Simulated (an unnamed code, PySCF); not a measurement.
Reaction (SMILES): CC(C)CO → CC(C)C[O] + H atom (the H-O bond at the site shown breaks; other sites are not compared here)
Each molecule is optimised on its own at B3LYP-D3(BJ)/def2-TZVP (unnamed code), one conformer each, not searched for the lowest. Frequencies are from the unnamed code or PySCF.

Quantity: bond dissociation energy (enthalpy at 298 K, with B3LYP-D3(BJ) rigid-rotor harmonic-oscillator terms), in kcal/mol. Correlated levels leave the core frozen unless marked. UHF or UKS for open shells. No spin-orbit coupling. No relativistic terms. CBS marks a two-point X^-3 extrapolation of the correlation energy; Hartree-Fock from the larger set.

| level | program | bond dissociation energy (kcal/mol) |
|---|---|---|
| HF/STO-3G | unnamed code | 71.3 |

### Question
Predict the CCSD(T)/CBS(cc-pVTZ,cc-pVQZ) result (unnamed code).

### Answer
105.0 kcal/mol, so HF/STO-3G differs from it by -33.7 kcal/mol.
